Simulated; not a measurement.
The numbers below are computed, except where a source is named.
All-electron atom: Lv in [Rn] 5f14 6d10 7s1.5 7p4 6f0.5 (fractional occupations, a model configuration). Level of theory: Dirac Kohn-Sham, PBE, spin-unpolarised, spherical densities, finite nucleus; open shells fill j = l - 1/2 first; Fermi nuclear charge, rms radius 6.12 fm (estimated from 0.836 A^(1/3) + 0.57 fm) (a radial shooting solver on a logarithmic mesh with Libxc functionals).

Spin-orbit splittings of the eigenvalues, e(l+1/2) - e(l-1/2), with zeta = 2 splitting/(2l+1) and mean radii in bohr:

shell	occ.	splitting (eV)	zeta (eV)	<r> j=l-1/2	<r> j=l+1/2
2p	6	13320	8879	0.02864	0.04281
3p	6	3241	2160	0.09192	0.1172
3d	10	526.5	210.6	0.09964	0.1063
4p	6	934.3	622.9	0.2096	0.2552
4d	10	144.5	57.80	0.2462	0.2579
4f	14	43.01	12.29	0.2368	0.2423
5p	6	274.4	183.0	0.4271	0.5146
5d	10	37.78	15.11	0.5396	0.5646
5f	14	8.527	2.436	0.6346	0.6494
6p	6	62.68	41.79	0.8905	1.108
6d	10	5.587	2.235	1.358	1.451
7p	4	6.819	4.546	2.307	3.192

Empty levels of this run are not shown, since the potential may be unsettled where no density lies.

The run behind this took 0.76 s of wall time on one thread (processor not recorded).
